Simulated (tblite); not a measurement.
Compound: C₅H₈F₂OSi.
Cartesian coordinates in Å at the GFN2-xTB level; atoms count from 1:
```xyz
17
C5H8F2OSi angstrom
O     -3.2689    1.0593   -0.0680
C     -2.1092    0.8659   -0.0673
F     -1.2477    1.9188   -0.2376
C     -1.3304   -0.4023    0.0949
F     -2.2356   -1.4260    0.2679
C     -0.2170   -0.3887    1.1603
C      0.8385   -0.6620    0.0702
Si     2.1771    0.6763   -0.1574
C     -0.2785   -0.6987   -0.9918
H     -0.3521   -1.1885    1.8853
H     -0.1198    0.5588    1.6864
H      1.3013   -1.6413    0.1977
H      3.0379    0.6335    1.0250
H      1.5339    1.9792   -0.2886
H      2.9291    0.3366   -1.3653
H     -0.4476   -1.6696   -1.4532
H     -0.2180    0.0605   -1.7687
```

All values are computed: GFN2-xTB (tblite) harmonic vibrations without scaling, gas phase. The method is semi-empirical: single wavenumbers can be off by several per cent or more. Modes of hydrogen on silicon can be 10 to 20 % off. One conformer, not necessarily the lowest.

Harmonic wavenumbers (cm⁻¹): 41.6, 52.6, 91.4, 163.1, 189.2, 226.5, 244.8, 350.6, 395.1, 427.6, 479.0, 552.3, 554.6, 637.8, 681.6, 689.4, 764.6, 778.3, 785.3, 819.9, 859.8, 904.1, 961.7, 1033.8, 1042.6, 1057.3, 1063.9, 1089.3, 1155.2, 1225.0, 1226.4, 1245.4, 1247.9, 1268.4, 1451.9, 1460.2, 1879.7, 2274.9, 2279.5, 2315.6, 2973.4, 3011.4, 3012.8, 3021.7, 3023.0.

A = 2349, B = 956.8, C = 769.3 MHz; mass 150.031 u (most abundant isotopes); point group Cs, symmetry number 1.

Question: Zero-point energy?

Answer: Half the sum of the wavenumbers: 25505 cm⁻¹ = 72.92 kcal/mol.

Question: Give the ideal-gas entropy at 298.15 K and 1 bar in the rigid-rotor, harmonic-oscillator model (classical rotation).

Answer: Translation 40.95, rotation 29.61, vibration 29.70: S = 100.3 cal/(mol K).

Question: And Cp and H(298.15 K) − H(0)?

Answer: Cp = 38.96 cal/(mol K), of which vibrations give 31.02 (their classical limit is 45 R = 89.4); H(298.15 K) − H(0) = 6.97 kcal/mol without the zero-point energy, 4.60 from vibrations.

Question: What must be added to the electronic energy to get the Gibbs energy at 298.15 K and 1 bar?

Answer: ZPE + [H(298.15 K) − H(0)] − T·S = 72.92 + 6.97 − 29.89 = 50.00 kcal/mol.

Question: Blend soft modes into free rotors: weight 1/[1 + (100 cm⁻¹/ν̃)⁴] for the oscillator and the rest for a rotor with moment μB/(μ + B), μ = h/(8π²ν), B = 10⁻⁴⁴ kg m². What vibrational entropy results?

Answer: 26.75 cal/(mol K) in place of 29.70, which changes −T·S at 298.15 K by +0.88 kcal/mol.

Question: How do the functions run with temperature in this model?

Answer: 
```csv
T (K),S (cal/(mol K)),Cp (cal/(mol K)),H − H(0) (kcal/mol),G − H(0) (kcal/mol),ln q(vib)
50,60.2,13.4,0.52,-2.49,0.70
100,71.1,18.5,1.32,-5.79,2.00
373.15,109.8,46.3,10.18,-30.80,9.13
500,124.8,56.4,16.72,-45.70,12.41
750,150.4,69.5,32.60,-80.21,18.62
1000,171.6,77.6,51.07,-120.54,24.31
```

q(vib) and H(0) count from the zero-point level.

Question: Which modes carry the vibrational entropy at 298.15 K?

Answer: 41.6 cm⁻¹: 5.18; 52.6 cm⁻¹: 4.72; 91.4 cm⁻¹: 3.63; 163.1 cm⁻¹: 2.51; 189.2 cm⁻¹: 2.24; 226.5 cm⁻¹: 1.91 cal/(mol K); the other 39 give 9.51 together.

Hindered rotation and anharmonicity are outside this model. Other conformers, if any are populated, would add a mixing term that is left out.
